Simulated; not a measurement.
Values are calculated unless marked as measured or tabulated.
Species: Fr54+. Configuration: [Ar] 3d10 4s2 4p3. Level of theory: scalar-relativistic Kohn-Sham, PBE, spin-polarised, spherical densities, finite nucleus; open shells are filled with parallel spins first (spin-orbit coupling, left out, can overturn this in heavy ions); Fermi nuclear charge, rms radius 5.6951 fm (a radial shooting solver on a logarithmic mesh with Libxc functionals).

Radial electron density D(r) = 4 pi r^2 rho(r):

| r (bohr) | D(r) (e/bohr) | spin D(r) |
|---|---|---|
| 0.0006522 | 9.072 | -0.000166 |
| 0.0008291 | 12.77 | -0.000169 |
| 0.001046 | 17.62 | -0.000101 |
| 0.001329 | 24.31 | 0.000161 |
| 0.00169 | 33.07 | 0.000882 |
| 0.002131 | 43.79 | 0.00256 |
| 0.002709 | 57.29 | 0.00650 |
| 0.003444 | 72.90 | 0.0152 |
| 0.004343 | 89.02 | 0.0329 |
| 0.005521 | 104.9 | 0.0704 |
| 0.007019 | 117.3 | 0.145 |
| 0.008852 | 123.2 | 0.281 |
| 0.01125 | 121.7 | 0.531 |
| 0.01431 | 114.5 | 0.941 |
| 0.01804 | 108.6 | 1.51 |
| 0.02293 | 112.8 | 2.18 |
| 0.02916 | 131.8 | 2.65 |
| 0.03677 | 155.4 | 2.47 |
| 0.04674 | 164.8 | 1.37 |
| 0.05942 | 147.6 | 0.109 |
| 0.07494 | 124.6 | 0.531 |
| 0.09526 | 126.1 | 3.39 |
| 0.1211 | 144.5 | 5.23 |
| 0.154 | 130.1 | 2.27 |
| 0.1942 | 80.08 | 0.0976 |
| 0.2468 | 41.33 | 6.51 |
| 0.3138 | 28.25 | 13.2 |
| 0.3957 | 15.61 | 9.40 |
| 0.503 | 3.925 | 2.60 |
| 0.6395 | 0.3603 | 0.258 |
| 0.8064 | 0.01114 | 0.00855 |

D(r) has 3 maxima, at r = 0.00951, 0.0453, 0.128 bohr, and minima at 0.0189, 0.0831 bohr, inside which lie 1.86, 10.87 electrons.

The run behind this needed 0.17 s on one thread (processor not recorded).
